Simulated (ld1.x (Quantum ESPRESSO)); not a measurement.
uranium ultrasoft: all-electron and pseudo phase curves

U, ultrasoft, made with ld1.x (Quantum ESPRESSO) 7.5 (PBEsol, fully relativistic). Core [Xe] 4f14 5d10, reference 5f3 6s2 6p6 6d1 7s2 7p0. Waves: 6s (bound): rcut 1.85, rcutus 2.20 bohr; 7s (bound): rcut 1.85, rcutus 2.20 bohr; 6p (bound): rcut 2.35, rcutus 2.75 bohr; 7p (bound, empty): rcut 2.35, rcutus 2.75 bohr; 6d (bound): rcut 3.85, rcutus 4.10 bohr; 6d channel at 2.35 Ry: rcut 3.85, rcutus 4.10 bohr; 5f (bound): rcut 1.35, rcutus 1.40 bohr; 5f channel at 1.05 Ry: rcut 1.35, rcutus 1.40 bohr. Local part: all-electron potential smoothed inside 3.35 bohr (lloc = -1). Core correction: Bessel-smoothed model core, default radius (core density twice the valence density). Augmentation charge: PSQ, radius 1.30 bohr.

Open shells are filled in proportion to 2j + 1 (rel_dist='average').

The phase is arctan(r·u′/u) with u = r·R(r), unwrapped; energies in Ry, scanned from -6 to 5 Ry. A pole is an energy at which the radial function vanishes at the test radius. The pseudo phase is shifted by a multiple of π to meet the all-electron one at the reference energy, and phase errors are pseudo minus all-electron; the curves can meet again beyond the range given. Levels narrower than the energy grid can be missing from the lists of poles.

| channel | radius (bohr) | reference energy (Ry) | poles, all-electron | poles, pseudo | unbroken range about the reference energy with phases within 0.05 rad | phase error 1 Ry above the reference energy (rad) |
| --- | --- | --- | --- | --- | --- | --- |
| s | 4.47 | -0.31 | 0.19, 3.23 | 0.19, 3.07 | below 1.3 | -0.002 |
| p1/2 | 4.47 | -0.12 | -2.19, 0.72, 3.92 | -2.19, 0.71, 3.59 | below 1.8 | -0.002 |
| p3/2 | 4.47 | -0.07 | -1.53, 1.06, 4.48 | -1.53, 1.05, 3.98 | below 2.2 | -0.001 |
| d3/2 | 4.47 | -0.20 | -0.02, 2.23 | -0.02, 2.23 | below 0.9 | -0.033 |
| d5/2 | 4.47 | -0.16 | 0.05, 2.33 | 0.05, 2.33 | below 0.9 | -0.044 |
| f5/2 | 4.47 | -0.27 | -0.26, 1.59, 4.35 | -0.26, 1.59, 4.46 | below 2.6 | +0.000 |
| f7/2 | 4.47 | -0.21 | -0.20, 1.62, 4.39 | -0.20, 1.62, 4.51 | below 2.7 | +0.000 |

An occupied level of the Bessel-basis test differs from the generator's by 0.04 Ry, so cutoffs and ghosts were not judged.

Phases in the d5/2 channel:

| E (Ry) | all-electron | pseudo |
| --- | --- | --- |
| -6.00 | 1.479 | 1.479 |
| -5.74 | 1.476 | 1.476 |
| -5.48 | 1.474 | 1.474 |
| -5.22 | 1.472 | 1.472 |
| -4.96 | 1.469 | 1.469 |
| -4.70 | 1.466 | 1.466 |
| -4.44 | 1.463 | 1.463 |
| -4.18 | 1.460 | 1.460 |
| -3.92 | 1.456 | 1.456 |
| -3.66 | 1.452 | 1.452 |
| -3.40 | 1.447 | 1.447 |
| -3.14 | 1.442 | 1.442 |
| -2.88 | 1.436 | 1.436 |
| -2.62 | 1.429 | 1.429 |
| -2.36 | 1.421 | 1.421 |
| -2.10 | 1.412 | 1.411 |
| -1.84 | 1.400 | 1.399 |
| -1.58 | 1.385 | 1.384 |
| -1.32 | 1.364 | 1.364 |
| -1.06 | 1.335 | 1.334 |
| -0.80 | 1.286 | 1.284 |
| -0.54 | 1.175 | 1.173 |
| -0.28 | 0.495 | 0.492 |
| -0.02 | -1.480 | -1.481 |
| 0.24 | -1.713 | -1.716 |
| 0.50 | -1.865 | -1.873 |
| 0.76 | -2.154 | -2.181 |
| 1.02 | -3.266 | -3.351 |
| 1.28 | -4.261 | -4.279 |
| 1.54 | -4.508 | -4.512 |
| 1.80 | -4.609 | -4.611 |
| 2.06 | -4.669 | -4.669 |
| 2.32 | -4.712 | -4.712 |
| 2.58 | -4.748 | -4.749 |
| 2.84 | -4.785 | -4.786 |
| 3.10 | -4.830 | -4.833 |
| 3.36 | -4.895 | -4.905 |
| 3.62 | -5.024 | -5.063 |
| 3.88 | -5.459 | -5.749 |
| 4.14 | -7.024 | -7.290 |
| 4.40 | -7.539 | -7.610 |
| 4.66 | -7.678 | -7.713 |
| 4.92 | -7.742 | -7.766 |

Run time: the run behind this took 6.9 s on one thread (processor not recorded).
